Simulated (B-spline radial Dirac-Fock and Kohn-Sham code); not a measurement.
## How the binding energies of Rn²⁺ add up

System: the Rn²⁺ ion, configuration 1s2 2s2 2p6 3s2 3p6 3d10 4s2 4p6 4d10 4f14 5s2 5p6 5d10 6s2 6p4, inside a Watson sphere of charge -2 and radius 2.4 Å (a model of the Madelung potential; inside it an electron's potential energy is raised by 12.0 eV); nuclear rms radius 5.6915 fm (A = 222).

These are calculated numbers from an atomic code on a B-spline grid; the model is ΔSCF Dirac-Fock with Breit, self-energy and vacuum polarisation, finite nucleus, configuration average. No correlation. Energies are counted from the vacuum level. Subshells whose hole state is unreliable or did not converge are left out.

All terms are in eV, carry their sign (relaxation lowers the binding energy) and add up to the binding energy; ⟨r⟩ is the mean radius of the orbital in the initial state.

| subshell | −ε (Koopmans) | relaxation | Breit | QED | binding energy | ⟨r⟩ (bohr) |
| --- | --- | --- | --- | --- | --- | --- |
| K (1s) | 99087.9 | -98.38 | -379.93 | -201.77 | 98407.8 | 0.015 |
| L1 (2s) | 18207.2 | -58.75 | -45.42 | -31.97 | 18071.0 | 0.062 |
| L2 (2p1/2) | 17486.9 | -64.11 | -75.18 | -1.53 | 17346.1 | 0.051 |
| L3 (2p3/2) | 14732.4 | -59.21 | -42.14 | -3.84 | 14627.2 | 0.060 |
| M1 (3s) | 4547.9 | -32.74 | -8.63 | -7.50 | 4499.0 | 0.162 |
| M2 (3p1/2) | 4223.1 | -34.16 | -14.74 | -0.56 | 4173.6 | 0.153 |
| M3 (3p3/2) | 3592.8 | -31.47 | -7.62 | -0.99 | 3552.7 | 0.170 |
| M4 (3d3/2) | 3071.3 | -34.90 | -6.42 | 0.56 | 3030.6 | 0.148 |
| M5 (3d5/2) | 2940.5 | -33.98 | -4.15 | 0.22 | 2902.6 | 0.153 |
| N1 (4s) | 1132.4 | -14.21 | -1.82 | -1.92 | 1114.4 | 0.356 |
| N2 (4p1/2) | 988.3 | -14.26 | -3.24 | -0.09 | 970.7 | 0.356 |
| N3 (4p3/2) | 827.8 | -12.81 | -1.40 | -0.20 | 813.4 | 0.390 |
| N4 (4d3/2) | 594.5 | -12.89 | -0.92 | 0.17 | 580.9 | 0.391 |
| N5 (4d5/2) | 564.4 | -12.44 | -0.40 | 0.09 | 551.6 | 0.402 |
| N6 (4f5/2) | 258.4 | -12.82 | 0.16 | 0.14 | 245.8 | 0.403 |
| N7 (4f7/2) | 251.1 | -12.58 | 0.38 | 0.11 | 239.0 | 0.409 |
| O1 (5s) | 236.9 | -4.61 | -0.31 | -0.41 | 231.6 | 0.776 |
| O2 (5p1/2) | 182.4 | -4.31 | -0.55 | 0.01 | 177.5 | 0.819 |
| O4 (5d3/2) | 67.51 | -3.04 | -0.03 | 0.05 | 64.49 | 1.051 |
| O5 (5d5/2) | 62.82 | -2.86 | 0.04 | 0.03 | 60.04 | 1.085 |
| P1 (6s) | 34.82 | -0.68 | -0.04 | -0.07 | 34.04 | 1.844 |
| P2,3 (6p) | 17.62 | -0.44 | -0.03 | 0.00 | 17.14 | 2.330 |

For the deepest level, K (1s), the Breit terms make up -0.386 % of the binding energy, QED -0.205 % and orbital relaxation -0.100 %.
